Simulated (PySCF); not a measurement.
Species: C6H6BrN.
Z-matrix (Å and degrees, PBE0-D3(BJ)/def2-SVP geometry), rows numbered from 1:
```
N 
C   1  1.3685
C   2  1.4086  1  121.23
C   3  1.3881  2  121.54  1   177.78
C   4  1.3950  3  120.66  2     0.16
C   5  1.3921  4  119.02  3     0.07
C   6  1.3909  5  120.19  4    -0.13
Br  7  1.8955  2  118.96  1     2.42
H   1  1.0119  2  117.18  3   164.75
H   1  1.0095  2  117.46  3    19.77
H   3  1.0934  2  118.42  1    -1.82
H   4  1.0926  3  119.21  2  -179.93
H   5  1.0914  4  120.92  3   179.94
H   6  1.0915  5  120.77  4   179.72
```

The calculation used PySCF 2.14.0, PBE0-D3(BJ)/def2-SVP geometry optimisation, gas phase.

Take the most abundant isotopes and a rigid rotor. 

Question: Give the principal moments of inertia and the rotational constants in MHz.

Answer: Ia = 176.59, Ib = 510.92, Ic = 687.27 u·Å²; 505379 MHz·u·Å²/I gives A = 2862, B = 989.2, C = 735.3 MHz.

Question: What kind of rotor is it?

Answer: An asymmetric top. Ray's parameter κ = (2B − A − C)/(A − C) = -0.761; −1 is the prolate and +1 the oblate limit.

Question: Is it planar, by Δ = Ic − Ia − Ib?

Answer: Not planar: Δ = Ic − Ia − Ib = -0.24 u·Å². For a rigid frame Δ = −2 Σ m c², so Σ m c² = 0.12 u·Å² lies off the ab plane: 0.09 from hydrogen and 0.03 from heavier atoms. The atom farthest from that plane is 0.23 Å away.

Question: Give the other two planar moments, Paa and Pbb, and the rms extents of the mass along the axes.

Answer: Paa = Σ m a² = (Ib + Ic − Ia)/2 = 510.80 and Pbb = Σ m b² = (Ia + Ic − Ib)/2 = 176.48 u·Å². With the mass M = 170.97 u, the rms extents √(P/M) along a, b and c are 1.73, 1.02, 0.03 Å.

Question: Give the coordinates in the principal-axis frame, origin at the centre of mass.

Answer: The sense of each axis is arbitrary; atoms in the order of the calculation.
```csv
atom,mass (u),a (Å),b (Å),c (Å)
N1,14.003,-0.302,2.211,-0.043
C2,12.000,-0.941,1.002,0.000
C3,12.000,-2.347,0.920,0.007
C4,12.000,-3.003,-0.304,0.005
C5,12.000,-2.281,-1.497,-0.002
C6,12.000,-0.890,-1.446,-0.004
C7,12.000,-0.236,-0.218,-0.003
Br8,78.918,1.659,-0.183,0.002
H9,1.008,0.683,2.222,0.190
H10,1.008,-0.828,3.027,0.234
H11,1.008,-2.923,1.849,0.008
H12,1.008,-4.095,-0.323,0.010
H13,1.008,-2.792,-2.462,-0.003
H14,1.008,-0.297,-2.362,-0.005
```

Question: Which types of transition are allowed, and where do some lines up to J = 2 fall?

Answer: The dipole components are |μa| = 0.80 D, |μb| = 1.58 D, |μc| = 0.71 D. Intensities carry the squares of the components, which stand as 0.26 : 1.00 : 0.20 (a : b : c). Some lines, for components of 0.1 D or more:

| type | branch | J(Ka,Kc) | MHz | lower level (cm⁻¹) |
| --- | --- | --- | --- | --- |
| a | Q | 2(1,1) ← 2(1,2) | 761 | 0.227 |
| b | R | 2(0,2) ← 1(1,1) | 1552 | 0.120 |
| a | R | 1(0,1) ← 0(0,0) | 1724 | 0.000 |
| b | Q | 1(1,0) ← 1(0,1) | 2126 | 0.058 |
| b | Q | 2(1,1) ← 2(0,2) | 2404 | 0.172 |
| a | R | 2(1,2) ← 1(1,1) | 3195 | 0.120 |
| a | R | 2(0,2) ← 1(0,1) | 3425 | 0.058 |
| c | Q | 2(2,1) ← 2(1,1) | 5618 | 0.252 |
| c | R | 2(1,1) ← 1(0,1) | 5829 | 0.058 |
| b | Q | 2(2,1) ← 2(1,2) | 6379 | 0.227 |
| b | R | 2(2,1) ← 1(1,0) | 9321 | 0.128 |
| c | R | 2(2,0) ← 1(1,0) | 9345 | 0.128 |

Stationary, but not proved a minimum. These are rigid-rotor constants of the computed structure; measured ground-state constants (B0) also hold zero-point vibration. A rigid rotor knows nothing of inversion at nitrogen, which can split or shift real lines. Quadrupole hyperfine structure (14N, 79Br) is left out.

On an Arm Neoverse V2 with one thread, no GPU (shared host), this took 2.2 min wall and 0.65 GiB of memory at its peak. These figures are those of the optimisation.
